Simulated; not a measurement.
BH$_{5}$NSb, SMILES `N[BH][SbH2]`. Total charge 0; spin multiplicity 1. Sb: def2 effective core potential.

Z-matrix (Å, degrees):
```
N
B 1 1.383
H 1 1.008 2 122.7
H 1 1.006 2 123.8 3 -178.3
Sb 2 2.249 1 122.0 3 -176.7
H 2 1.197 1 118.7 3 -0.5
H 5 1.707 2 92.3 1 -117.0
H 5 1.712 2 94.2 1 -24.5
```

Question: What are the harmonic wavenumbers in cm⁻¹ at PBE0-D4/def2-TZVP (finite differences of forces, unscaled)? (Estimate.)

Answer: the program gave: 121, 212, 408, 434, 600, 610, 642, 823, 889, 909, 1134, 1354, 1640, 1941, 1965, 2609, 3596, 3690.

Question: Is this a minimum?

Answer: Yes, all 18 modes are real.

Question: Give the ideal-gas thermochemistry at 298.15 K and 1 bar (rigid rotor, harmonic oscillator; point group C1, symmetry number 1).

Answer: Zero-point energy 141.0 kJ/mol; H(298) − E = 157.5 kJ/mol; entropy 311.8 J/(mol·K), of which translation 171.5, rotation 103.9, vibration 36.5; G(298) − E = 64.5 kJ/mol.

Question: And at 400, 500, 600, 800 and 1000 K?

Answer: 
```
T (K)  H − E (kJ/mol)  S (J/mol/K)  G − E (kJ/mol)
  400           166.6        338.1            31.4
  500           176.9        361.1            -3.6
  600           188.3        381.8           -40.8
  800           213.6        418.0          -120.9
 1000           241.3        448.9          -207.6
```

Question: Rotational constants (cm⁻¹)?

Answer: 1.052, 0.08922, 0.08455.

Wall times of runs on this molecule (8 atoms): PBE0-D4/def2-TZVP relaxation, 29 s; PBE0-D4/def2-TZVP vibrational analysis, 87 s. They ran on 2 threads of Arm Neoverse V2. The hosts were shared, and the program was a development build.
